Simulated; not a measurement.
Reactions of C6H10 (`C#CCCCC`).

Isolated molecules relaxed with PBE0-D4/def2-TZVP; ΔE leaves out vibrations. CCSD(T)/CBS adds triple-zeta CCSD(T) − MP2 to the extrapolated MP2 energy (def2 sets, frozen cores). This one scheme is used for every species. DFT in def2-TZVPP. def2 core potentials past Kr. For In outer-core shells are correlated without core-valence functions, which leaves a few kJ/mol of doubt a bond. Each species was taken in one conformer, which may not be the lowest.

| reaction | r2SCAN-D4 (kcal/mol) | PBE0-D4 (kcal/mol) |
| --- | --- | --- |
| `C#CCCCC` + `OCCO` → `COCCO` + `C#CCCC` | 8.3 | 8.9 |
| `C#CCCCC` + `C=CCC` → `C=CCCCCCC` + acetylene | 7.9 | 8.0 |
| `C#CCCCC` + `[CH3][In]([OH])[Cl]` → `CC[O][In]([CH3])[Cl]` + `C#CCC` | 8.0 | 8.8 |
| `C#CCCCC` + `COC(=O)O` → `CCCOC(=O)OC` + `C#CC` | 6.5 | 7.6 |
| `C#CCCCC` + `C[SiH](Cl)Cl` → `C#C[Si](C)(Cl)Cl` + `CCCC` | -13.5 | -12.2 |
| `C#CCCCC` + `[F][AlH2]` → `CC[CH2][AlH][F]` + `C#CC` | -9.0 | -8.3 |
| `C#CCCCC` + ethane → `C#CCCC` + propane | 0.1 | 0.1 |
| `C#CCCCC` + `BNCC` → `BN(C)CC` + `C#CCCC` | 6.7 | 6.9 |
| `C#CCCCC` + `CCC(=O)O` → `CCOC(=O)CC` + `C#CCC` | 6.9 | 8.0 |
| `C#CCCCC` + HCl → `C#CCCCl` + ethane | 4.3 | 4.7 |

**Question.** Give the CCSD(T)/CBS values in the same order. (Estimate.)

**Answer.** The program gave: 9.4, 5.7, 9.4, 7.7, -13.7, -7.3, 0.2, 6.9, 8.0, 5.4 kcal/mol.

Largest T1 diagnostic: 0.014, for `CC[O][In]([CH3])[Cl]`.

Wall times of runs on species here: PBE0-D4/def2-TZVP vibrational analysis (18 runs), 1.5 s to 17 min each. They ran on 2 to 4 threads of various AMD EPYC, Arm Neoverse and Intel Xeon processors (where recorded), plus one NVIDIA H100 GPU for one of the runs. Some shared hosts and GPUs; development build.
